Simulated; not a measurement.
The numbers below are computed, except where a source is named.
Neutral thorium inside a hard spherical wall (all orbitals vanish at R), configuration held at [Rn] 6d2 7s2 and not refilled when levels cross. Code: a radial shooting solver on a logarithmic mesh with Libxc functionals. Model: scalar-relativistic Kohn-Sham, LDA (Slater exchange, Perdew-Wang correlation), spin-polarised, spherical densities, finite nucleus; open shells are filled with parallel spins first (spin-orbit coupling, left out, can overturn this in heavy ions); Fermi nuclear charge, rms radius 5.7848 fm. Eigenvalues in eV for spin up, with the zero of energy where the potential of the charges vanishes at infinity; a dash marks a level that is unbound or too diffuse for the functional's potential to be trusted. A positive occupied level is held by the wall or, in an anion where self-interaction has pushed it up, behind a barrier. The pressure on the wall is -dE/dV.

R (bohr)  E (hartree)  kinetic (hartree)    e(6s)    e(6p)   e(7s)   e(6d)  e(7p, empty)  e(7d, empty)  pressure (GPa)
free      -26420.1797          30752.019  -46.195  -23.702  -4.813  -3.522        -1.453             -               0
20        -26420.1797          30752.019  -46.195  -23.702  -4.813  -3.522        -1.453         0.661        < 0.0001
15        -26420.1797          30752.019  -46.194  -23.701  -4.812  -3.521        -1.443         1.059        0.000114
12        -26420.1795          30752.022  -46.172  -23.680  -4.795  -3.503        -1.376         1.735         0.00469
10        -26420.1775          30752.042  -46.060  -23.571  -4.708  -3.409        -1.145         2.841          0.0566
6         -26420.0318          30752.847  -43.418  -21.096  -1.890  -1.041         3.865        14.108            10.1
5         -26419.7421          30754.152  -40.804  -18.715   2.169   1.724        10.285        25.011            46.2
3.5       -26417.2716          30764.403  -29.982   -8.106  27.924  16.530        45.833        74.419             803
3         -26413.9356          30777.172  -20.814    2.316  55.918  31.736        80.791        118.09            2620
2.5       -26405.4380          30807.254   -2.525   25.014  115.53  64.327        151.40        201.58           10100
2         -26380.4247          30889.938   44.392   84.786  256.98  144.33        311.86        381.48           50200

Cost: 11 timed runs behind this needed 0.3 to 0.33 s of wall time each (median 0.31 s), on one thread (processor not recorded).
